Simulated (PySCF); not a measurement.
C$_{2}$H$_{4}$N, charge -1, singlet, at a GFN2-xTB geometry (in this run its highest filled SCF level lies above zero, so its values depend strongly on the basis, on diffuse functions most of all); R2SCAN/pcseg-1 (PySCF).

The PySCF input:
```python
from pyscf import gto, scf, dft

mol = gto.Mole()
mol.atom = '''
    C     0.00053708   -0.29763305    0.73739135
    N     0.02207973    0.89812000   -0.00210434
    C    -0.01524667   -0.30069722   -0.73598944
    H    -0.91663414   -0.64909318    1.27941084
    H    -0.94380325   -0.65436763   -1.25676992
    H     0.91065294   -0.69406156    1.25992935
    H     0.88348383   -0.69933602   -1.27625141
'''
mol.basis = 'pcseg-1'
mol.charge = -1
mol.verbose = 4
mol.symmetry = True
mol.symmetry_subgroup = 'C2'
mol.build()

mf = dft.RKS(mol)
mf.xc = 'r2scan'
mf.kernel()
mf.analyze()
```

The log (banner, timings and long lists left out):

```
PySCF version 2.14.0

[INPUT] verbose = 4
[INPUT] num. atoms = 7
[INPUT] num. electrons = 24
[INPUT] charge = -1
[INPUT] spin (= nelec alpha-beta = 2S) = 0
[INPUT] symmetry True subgroup C2
[INPUT] Mole.unit = angstrom
[INPUT] Symbol           X                Y                Z      unit          X                Y                Z       unit  Magmom
[INPUT]  1 C      0.000537080000  -0.297633050000   0.737391350000 AA    0.001014934107  -0.562444950119   1.393467698123 Bohr   0.0
[INPUT]  2 N      0.022079730000   0.898120000000  -0.002104340000 AA    0.041724642604   1.697200826994  -0.003976626273 Bohr   0.0
[INPUT]  3 C     -0.015246670000  -0.300697220000  -0.735989440000 AA   -0.028812030612  -0.568235392218  -1.390818472172 Bohr   0.0
[INPUT]  4 H     -0.916634140000  -0.649093180000   1.279410840000 AA   -1.732187481026  -1.226608339523   2.417736088400 Bohr   0.0
[INPUT]  5 H     -0.943803250000  -0.654367630000  -1.256769920000 AA   -1.783529657974  -1.236575605481  -2.374950950392 Bohr   0.0
[INPUT]  6 H      0.910652940000  -0.694061560000   1.259929350000 AA    1.720884651130  -1.311586261988   2.380921407801 Bohr   0.0
[INPUT]  7 H      0.883483830000  -0.699336020000  -1.276251410000 AA    1.669542474182  -1.321553546843  -2.411765630990 Bohr   0.0

nuclear repulsion = 69.5613461752605
point group symmetry = C2v, use subgroup C2
symmetry origin: [-4.10810028e-09 -8.21620067e-10 -4.92972025e-09]
symmetry axis x: [0.01071197 0.00207956 0.99994046]
symmetry axis y: [ 0.99964055 -0.02460052 -0.0106576 ]
symmetry axis z: [-0.0245769  -0.9996952   0.00234234]
num. orbitals of irrep A = 32
num. orbitals of irrep B = 30
number of shells = 17
number of NR pGTOs = 103
number of NR cGTOs = 62
basis = pcseg-1
ecp = {}

******** <class 'pyscf.dft.rks_symm.SymAdaptedRKS'> ********
method = SymAdaptedRKS
initial guess = minao
damping factor = 0
level_shift factor = 0
DIIS = <class 'pyscf.scf.diis.CDIIS'>
diis_start_cycle = 1
diis_space = 8
diis_damp = 0
SCF conv_tol = 1e-09
SCF conv_tol_grad = None
SCF max_cycles = 50
direct_scf = True
direct_scf_tol = 1e-13
XC library pyscf.dft.libxc version 7.1.2
    S. Lehtola, C. Steigemann, M. J. T. Oliveira, and M. A. L. Marques,  SoftwareX 7, 1–5 (2018)
XC functionals = r2scan
    J. W. Furness, A. D. Kaplan, J. Ning, J. P. Perdew, and J. Sun,  J. Phys. Chem. Lett. 11, 8208–8215 (2020)
    J. W. Furness, A. D. Kaplan, J. Ning, J. P. Perdew, and J. Sun,  J. Phys. Chem. Lett. 11, 9248–9248 (2020)
    J. W. Furness, A. D. Kaplan, J. Ning, J. P. Perdew, and J. Sun,  J. Phys. Chem. Lett. 11, 8208–8215 (2020)
    J. W. Furness, A. D. Kaplan, J. Ning, J. P. Perdew, and J. Sun,  J. Phys. Chem. Lett. 11, 9248–9248 (2020)
radial grids:
    Treutler-Ahlrichs [JCP 102, 346 (1995); DOI:10.1063/1.469408] (M4) radial grids

becke partition: Becke, JCP 88, 2547 (1988); DOI:10.1063/1.454033
pruning grids: <function nwchem_prune>
grids dens level: 3
symmetrized grids: True
atomic radii adjust function: <function treutler_atomic_radii_adjust>
small_rho_cutoff = 0
Freeze 0 electrons in irreps []
    24 free electrons in irreps A B
Set gradient conv threshold to 3.16228e-05
Initial guess from minao.
tot grids = 81376
init E= -133.389095549365
HOMO (B) = -0.235391903927531  LUMO (A) = 0.0278431129561323  gap/eV = 7.16299
cycle= 1 E= -133.049411855391  delta_E= 0.34  |g|= 0.618  |ddm|=  2.6
HOMO (B) = 0.251720796894747  LUMO (A) = 0.281076208979822  gap/eV = 0.79880
cycle= 2 E= -132.550386846694  delta_E= 0.499  |g|= 1.46  |ddm|= 5.96
HOMO (B) = 0.101400527450974  LUMO (A) = 0.256817698389993  gap/eV = 4.22912
cycle= 3 E= -133.154695538685  delta_E= -0.604  |g|= 0.194  |ddm|= 5.19
HOMO (B) = 0.101149768774656  LUMO (A) = 0.240252766360022  gap/eV = 3.78519
cycle= 4 E= -133.161999117474  delta_E= -0.0073  |g|= 0.0915  |ddm|= 0.283
HOMO (B) = 0.103081404571332  LUMO (A) = 0.241001451312127  gap/eV = 3.75300
cycle= 5 E= -133.164007416951  delta_E= -0.00201  |g|= 0.00881  |ddm|= 0.102
HOMO (B) = 0.102043085773828  LUMO (A) = 0.240484852331391  gap/eV = 3.76719
cycle= 6 E= -133.164025455166  delta_E= -1.8e-05  |g|= 0.00203  |ddm|= 0.00845
HOMO (B) = 0.101456155514434  LUMO (A) = 0.240077035210706  gap/eV = 3.77207
cycle= 7 E= -133.164026619032  delta_E= -1.16e-06  |g|= 0.000124  |ddm|= 0.00355
HOMO (B) = 0.101428226981424  LUMO (A) = 0.240032486555668  gap/eV = 3.77161
cycle= 8 E= -133.164026623975  delta_E= -4.94e-09  |g|= 3.57e-05  |ddm|= 0.000548
HOMO (B) = 0.101425739408033  LUMO (A) = 0.240033097241608  gap/eV = 3.77170
cycle= 9 E= -133.164026624364  delta_E= -3.88e-10  |g|= 2.92e-06  |ddm|= 7.75e-05
HOMO (B) = 0.101424722216123  LUMO (A) = 0.240032669233947  gap/eV = 3.77171
Extra cycle  E= -133.164026624362  delta_E= 1.59e-12  |g|= 4.12e-06  |ddm|= 9.69e-06
converged SCF energy = -133.164026624362
**** SCF Summaries ****
Total Energy =                        -133.164026624362123
Nuclear Repulsion Energy =              69.561346175260539
One-electron Energy =                 -322.466730544671009
Two-electron Energy =                  119.741357745048333
Two-electron Coulomb Energy =          139.113297732252931
DFT Exchange-Correlation Energy =      -19.371939987204595
HOMO-LUMO gap [eV] =                     3.771714351741719
Wave-function symmetry = A
occupancy for each irrep:      A    B
                               7    5
**** MO energy ****
MO #1 (A #1), energy= -13.8359160046555 occ= 2
MO #2 (A #2), energy= -9.82174392503555 occ= 2
MO #3 (B #1), energy= -9.82151650286819 occ= 2
MO #4 (A #3), energy= -0.657436842073886 occ= 2
MO #5 (B #2), energy= -0.336250190730847 occ= 2
MO #6 (A #4), energy= -0.325226392804173 occ= 2
MO #7 (B #3), energy= -0.206941468845459 occ= 2
MO #8 (A #5), energy= -0.143099139307011 occ= 2
MO #9 (A #6), energy= -0.0944038651660666 occ= 2
MO #10 (B #4), energy= -0.0660657789375434 occ= 2
MO #11 (A #7), energy= 0.0355949799571911 occ= 2
MO #12 (B #5), energy= 0.101424722216123 occ= 2
MO #13 (A #8), energy= 0.240032669233947 occ= 0
MO #14 (B #6), energy= 0.271749127698313 occ= 0
MO #15 (B #7), energy= 0.286594265184838 occ= 0
MO #16 (A #9), energy= 0.339704398972411 occ= 0
MO #17 (B #8), energy= 0.351085163317271 occ= 0
MO #18 (A #10), energy= 0.379537568107768 occ= 0
MO #19 (B #9), energy= 0.492734559042094 occ= 0
MO #20 (A #11), energy= 0.575276262226097 occ= 0
 ** Mulliken pop on meta-lowdin orthogonal AOs  **
 ** Mulliken pop  **
 ** Mulliken atomic charges  **
charge of    0C =     -0.12904
charge of    1N =     -0.65931
charge of    2C =     -0.12904
charge of    3H =     -0.02065
charge of    4H =     -0.02065
charge of    5H =     -0.02065
charge of    6H =     -0.02065

WARN: System has nonzero charge -1; the dipole moment is origin-dependent.
Location of origin: [0. 0. 0.]

Dipole moment(X, Y, Z, Debye): -0.05333, -2.16924,  0.00508
```
